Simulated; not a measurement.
Consider the ligand exchange at the Al–C bond: `[CH3][AlH][CH2]CCl` + `NC[SiH3]` → `[CH3][AlH][NH]C[SiH3]` + `CCCl`.

Calculated with an electronic-structure code (gas phase, PBE0-D4/def2-TZVP geometries, no zero-point term in ΔE). CCSD(T)/CBS is the MP2 limit (def2-TZVPP, def2-QZVPP) plus CCSD(T) − MP2 in def2-TZVPP, frozen cores. Functionals use def2-TZVPP. B3LYP here is the variant with VWN-RPA as its local correlation; programs differ in this. One conformer a species, not always the lowest.

(1) Is it downhill or uphill in electronic energy at CCSD(T)/CBS, and by how much? (Best estimate.)

(2) What do these levels give: B3LYP-D4, ωB97M-V, B2PLYP, r2SCAN, PBE0, B3LYP, HF/def2-TZVPP, CCSD/def2-TZVPP, CCSD(T)/def2-TZVPP, HF/def2-QZVPP, SCS-MP2/def2-QZVPP, HF/CBS(def2)? (Estimate.)

Largest T1 diagnostic among the species: 0.012.

Answers

(1) The calculation gave: Downhill: ΔE = -1.12 eV.

(2) Computed: B3LYP-D4 -1.15, ωB97M-V -1.10, B2PLYP -1.16, r2SCAN -1.13, PBE0 -1.07, B3LYP -1.14, HF/def2-TZVPP -1.17, CCSD/def2-TZVPP -1.14, CCSD(T)/def2-TZVPP -1.14, HF/def2-QZVPP -1.17, SCS-MP2/def2-QZVPP -1.16, HF/CBS(def2) -1.17 eV.

Wall times of runs on species here (8 to 15 atoms): PBE0-D4/def2-TZVPP single point (4 runs), 1.9 to 4.2 s each; CCSD(T)/def2-TZVPP single point (4 runs), 26 s to 4 min each. They ran on 2 to 4 threads of various Arm Neoverse and Intel Xeon processors. The hosts were shared, and the program was a development build.
